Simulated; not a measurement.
Consider the redistribution: `[CH3][GeH]([CH3])[CH3]` + `[NH2][GeH]([F])[SiH3]` → `[CH3][GeH]([CH3])[SiH3]` + `[CH3][GeH]([NH2])[F]`.

Gas-phase electronic energies from the program, PBE0-D4/def2-TZVP geometries. CBS: MP2 limit from def2 TZ/QZ plus the TZ coupled-cluster correction, frozen cores. Functionals use def2-TZVPP. B3LYP here is the variant with VWN-RPA as its local correlation; programs differ in this. For Ge outer-core shells are correlated without core-valence functions, which leaves a few kJ/mol of doubt a bond. Scalar relativity is left out up to krypton. Each species was taken in one conformer, which may not be the lowest.

| level | ΔE (kJ/mol) | difference from CCSD(T)/CBS |
| --- | --- | --- |
| PBE0-D4 | -14.7 | 0.7 |
| B3LYP-D4 | -12.5 | 2.9 |
| ωB97M-V | -13.5 | 1.9 |
| B2PLYP | -13.0 | 2.4 |
| PBE | -12.6 | 2.8 |
| r2SCAN | -14.3 | 1.1 |
| B3LYP | -11.8 | 3.6 |
| HF/def2-TZVPP | -13.5 | 1.9 |
| MP2/def2-TZVPP | -15.5 | -0.1 |
| SCS-MP2/def2-TZVPP | -14.3 | 1.1 |
| CCSD(T)/def2-TZVPP | -14.8 | 0.6 |
| HF/def2-QZVPP | -13.4 | 2.0 |
| MP2/def2-QZVPP | -15.8 | -0.4 |
| HF/CBS(def2) | -13.4 | 2.0 |
| MP2/CBS(def2) | -16.2 | -0.8 |
| CCSD/CBS(def2) | -15.3 | 0.1 |
| CCSD(T)/CBS | -15.4 | 0 |

Largest T1 diagnostic among the species: 0.012.

CCSD(T)/CBS has its own doubt, a few kJ/mol and more with outer-core shells, so smaller differences from it don't rank the levels.

Wall-clock times of runs on species here (10 to 14 atoms): PBE0-D4/def2-TZVPP single point (4 runs), 2.6 to 3 s each on 2 to 4 threads, plus one NVIDIA H100 GPU for one of the runs; CCSD(T)/def2-TZVPP single point (4 runs), 4.4 s to 2.8 min each on 2 to 4 threads, plus one NVIDIA H100 GPU for one of the runs. They ran on various AMD EPYC, Arm Neoverse and Intel Xeon processors. The hosts and some GPUs were shared with other jobs. The program was a development build.
